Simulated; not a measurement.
Task: The mean radii <r> (bohr) of the occupied orbitals of an atom or ion are listed with their occupations. Calculated with a radial shooting solver on a logarithmic mesh with Libxc functionals: Dirac Kohn-Sham, PBE, spin-unpolarised, spherical densities, point nucleus.

orbital  occ.      <r>
1s1/2       2  0.01479
2s1/2       2  0.06144
2p1/2       2  0.05011
2p3/2       4  0.05967
3s1/2       2   0.1598
3p1/2       2   0.1506
3p3/2       4   0.1679
3d3/2       4   0.1453
3d5/2       6   0.1505
4s1/2       2   0.3499
4p1/2       2   0.3495
4p3/2       4   0.3849
4d3/2       4   0.3850
4d5/2       6   0.3960
4f5/2       6   0.3944
4f7/2       8   0.4001
5s1/2       2   0.7503
5p1/2       2   0.7890
5p3/2       4   0.8713
5d3/2       4    1.013
5d5/2       6    1.045
6s1/2       2    1.713
6p1/2       2    1.931
6p3/2       2    2.142

Name the element and its charge. Open shells, if any, fill j = l - 1/2 first.

Result: Z = 87, francium, charge +3: Fr3+ in [Hg] 6p4. The 1s radius gives Z: for a bare nucleus <r> = (2 gamma + 1)/(2Z) with gamma = sqrt(1 - (Z/c)^2), 0.01463 bohr for Z = 87, and screening makes it slightly larger (0.01479 here). The occupations add up to 84, and the charge is Z minus that.

The calculation behind this needed 0.26 s of wall time on one thread of Arm Neoverse N1. The host was shared with other jobs, which can slow a run.
